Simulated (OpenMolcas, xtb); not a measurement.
**C2H8BN (SMILES BN(C)C): methods side by side**

The species is C2H8BN (12 atoms), meant as a singlet with charge 0. As SMILES, `BN(C)C`. The coordinates come from a PBE0-D4/def2-TZVP relaxation.

Each level gives the HOMO–LUMO gap (eV). The values are calculated.

| level | kind | program | value (eV) | CPU time |
| --- | --- | --- | --- | --- |
| GFN2-xTB | semi-empirical | xtb | 5.56 | – |
| GFN1-xTB | semi-empirical | xtb | 5.64 | – |
| HF/cc-pVDZ | Hartree–Fock | OpenMolcas | 14.33 | 14 s |
| SVWN5/cc-pVDZ | LDA | OpenMolcas | 5.52 | 64 s |
| revPBE/cc-pVDZ | GGA | OpenMolcas | 5.65 | 88 s |
| M06-L/cc-pVDZ | meta-GGA | OpenMolcas | 6.24 | 1.9 min |
| PBE0/cc-pVDZ | global hybrid | OpenMolcas | 7.84 | 85 s |
| B2PLYP/cc-pVDZ | double hybrid | OpenMolcas | 10.25 | 57 s |

The values span 5.52 to 14.33 eV. Orbital gaps aren't excitation energies, and those of double hybrids come from the SCF part alone; they tend to grow with the share of exact exchange. CPU times are rough (shared hosts, several kinds of processor).

Hardware used for the timed runs behind this: one thread of Intel Xeon Platinum 8259CL (Skylake/Cascade Lake). The machines were shared with other jobs.
